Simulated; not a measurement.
Reactions of C3H9BO, SMILES `BOCCC`.

Program: an electronic-structure code. Geometries: PBE0-D4/def2-TZVP. ΔE: electronic, gas phase. CBS: MP2 limit from def2 TZ/QZ plus the TZ coupled-cluster correction, frozen cores. This one scheme is used for every species. Functionals use def2-TZVPP. B3LYP here is the variant with VWN-RPA as its local correlation; programs differ in this. Triplets are unrestricted, without spin–orbit coupling. Elements past krypton have def2 core potentials. For Te outer-core shells are correlated without core-valence functions, which leaves a few kJ/mol of doubt a bond. One conformer a species, not always the lowest.

| reaction | PBE0-D4 (kcal/mol) | B2PLYP (kcal/mol) | B3LYP-D4 (kcal/mol) | MP2/CBS(def2) (kcal/mol) | CCSD(T)/CBS(def2) (kcal/mol) |
| --- | --- | --- | --- | --- | --- |
| `BOCCC` → `[BH3-][O+]=C(C)C` | 27.5 | 29.2 | 27.6 | 31.7 | 30.6 |
| `BOCCC` → `CCCBO` | -19.5 | -17.8 | -17.5 | -20.2 | -19.1 |
| `BOCCC` + NH₃ → `BOCN` + `CC` | 2.4 | 2.0 | 2.0 | 4.5 | 4.1 |
| `BOCCC` → `CC(C)BO` | -17.6 | -16.1 | -15.7 | -18.8 | -17.3 |
| `BOCCC` + H₂S → `BOCCS` + CH₄ | 0.4 | 0.4 | 0.1 | -0.1 | 0.7 |
| `BOCCC` → `BOCC` + `[CH2]` (triplet) | 103.2 | 101.4 | 101.8 | 107.1 | 104.1 |
| `BOCCC` → `CBOCC` | -13.1 | -12.7 | -12.8 | -12.2 | -12.2 |
| `BOCCC` + `O[SiH3]` → `BOCO[SiH3]` + `CC` | 6.2 | 5.8 | 4.9 | 8.3 | 7.3 |
| `BOCCC` + `OB(O)[TeH]` → `C[Te]B(O)O` + `BOCC` | -2.4 | -3.3 | -3.3 | -4.8 | -3.7 |
| `BOCCC` + `BC(C)=C=C` → `BC(B)=C=C` + `CCCOC` | 38.8 | 39.4 | 39.2 | 40.2 | 39.7 |

Largest T1 diagnostic: 0.015, for `[BH3-][O+]=C(C)C`.

Wall times of runs on species here (3 to 15 atoms): PBE0-D4/def2-TZVPP single point (20 runs), 0.25 to 12 s each; B3LYP-D4/def2-TZVPP single point (20 runs), 0.25 to 17 s each; PBE0-D4/def2-TZVP vibrational analysis (17 runs), 1.7 s to 8.9 min each; CCSD(T)/def2-TZVPP single point (20 runs), 0.3 s to 14 min each. They ran on 2 to 4 threads of various AMD EPYC, Arm Neoverse and Intel Xeon processors (where recorded). Some hosts were shared with other jobs. The program was a development build.
